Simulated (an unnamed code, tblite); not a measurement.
Cost and result up the ladder for Al(NCS)3 (AlC₃S₃N₃) (10 atoms). The state is a singlet with charge 0. Geometry: B3LYP-D4/def2-SVP.

```xyz
10

Al    0.0009    0.0029    0.0057
N     1.4932    0.2937   -0.8860
C     2.5067    0.4995   -1.4993
S     3.8355    0.7669   -2.3023
N    -0.2786   -1.5606    0.7700
C    -0.4560   -2.6325    1.2849
S    -0.6904   -4.0364    1.9603
N    -1.2143    1.2736    0.1287
C    -2.0509    2.1329    0.2137
S    -3.1461    3.2601    0.3243
```

The unnamed code on 2 threads of AMD EPYC 7R13 on a shared host and a share (18 GiB) of an NVIDIA H100 80GB HBM3; xTB runs through tblite. Times are rough, summed over both states, and most runs start from the orbitals of an earlier one. PBE0-D4/def2-TZVP serves as the yardstick here, not as an exact answer. The other state is a triplet.

The xTB rows come from tblite.

xTB has no spin-polarisation term.

```json
{"level": "GFN1-xTB", "functions": "60", "vertical triplet (eV)": "3.74", "difference from PBE0-D4/def2-TZVP (eV)": "-0.33"}
{"level": "GFN2-xTB", "functions": "60", "vertical triplet (eV)": "3.56", "difference from PBE0-D4/def2-TZVP (eV)": "-0.52"}
{"level": "PBE-D4/def2-TZVP", "functions": "334", "wall time": "6.5 s", "vertical triplet (eV)": "3.41", "difference from PBE0-D4/def2-TZVP (eV)": "-0.66"}
{"level": "r2SCAN-D4/def2-TZVP", "functions": "334", "wall time": "9.1 s", "vertical triplet (eV)": "3.65", "difference from PBE0-D4/def2-TZVP (eV)": "-0.42"}
{"level": "PBE0-D4/def2-TZVP (with forces)", "functions": "334", "wall time": "10 s", "vertical triplet (eV)": "4.07", "difference from PBE0-D4/def2-TZVP (eV)": "0.00"}
```
